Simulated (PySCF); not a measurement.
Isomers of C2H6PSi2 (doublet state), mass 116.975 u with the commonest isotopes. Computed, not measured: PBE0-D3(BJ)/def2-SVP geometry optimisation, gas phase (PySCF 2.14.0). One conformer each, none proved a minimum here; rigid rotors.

Question: Order these by rotational constant A, smallest first.
A. `[CH:1]#[C:2][SiH2:3][P:4][SiH3:5]` (doublet state) with C2–Si3–P4–Si5 -48°
B. `[CH:1]#[C:2][SiH2:3][PH:4][SiH2:5]` (doublet state) with C2–Si3–P4–Si5 50°, Si3–P4–Si5–H -170° and 71°
C. `[CH:1]#[C:2][SiH:3][PH:4][SiH3:5]` (doublet state) with C2–Si3–P4–Si5 -64°

Answer: A (3017 MHz), B (3181 MHz), C (3251 MHz).

Question: Order these by out-of-plane moment Σ m c² = (Ia + Ib − Ic)/2, largest first.
A. `[C:1]#[C:2][SiH2:3][PH:4][SiH3:5]` (doublet state) with C2–Si3–P4–Si5 48°
B. `[CH:1]#[C:2][SiH2:3][P:4][SiH3:5]` (doublet state) with C2–Si3–P4–Si5 -48°
C. `[CH:1]#[C:2][SiH2:3][PH:4][SiH2:5]` (doublet state) with C2–Si3–P4–Si5 50°, Si3–P4–Si5–H -170° and 71°
D. `[CH:1]#[C:2][SiH:3][PH:4][SiH3:5]` (doublet state) with C2–Si3–P4–Si5 -64°

Answer: D (25.16 u·Å²), C (24.32 u·Å²), A (22.27 u·Å²), B (21.79 u·Å²).

Question: Order these by radius of gyration √(Σ m r²/M), largest first.
A. `[CH:1]#[C:2][SiH2:3][PH:4][SiH2:5]` (doublet state) with C2–Si3–P4–Si5 50°, Si3–P4–Si5–H -170° and 71°
B. `[CH:1]#[C:2][SiH2:3][P:4][SiH3:5]` (doublet state) with C2–Si3–P4–Si5 -48°
C. `[C:1]#[C:2][SiH2:3][PH:4][SiH3:5]` (doublet state) with C2–Si3–P4–Si5 48°

Answer: A (1.978 Å), C (1.957 Å), B (1.933 Å).

```tsv
SMILES	point group	Ia (u·Å²)	Ib (u·Å²)	Ic (u·Å²)	κ	μa (D)	μb (D)	μc (D)
C#C[SiH2]P[SiH2]	C1	158.88	322.95	433.19	-0.60	0.91	0.80	0.51
C#C[SiH]P[SiH3]	C1	155.47	327.07	432.23	-0.64	0.06	0.65	0.53
C#C[SiH2][P][SiH3]	C1	167.50	291.45	415.37	-0.43	0.73	1.01	0.20
[C]#C[SiH2]P[SiH3]	C1	159.70	310.78	425.95	-0.56	0.05	0.28	0.23
```

Time and hardware: 4 timed runs behind this (PBE0-D3(BJ)/def2-SVP geometry optimisation; inputs of 11 atoms) needed 56 to 74 s of wall time each, on one thread (processor not recorded).
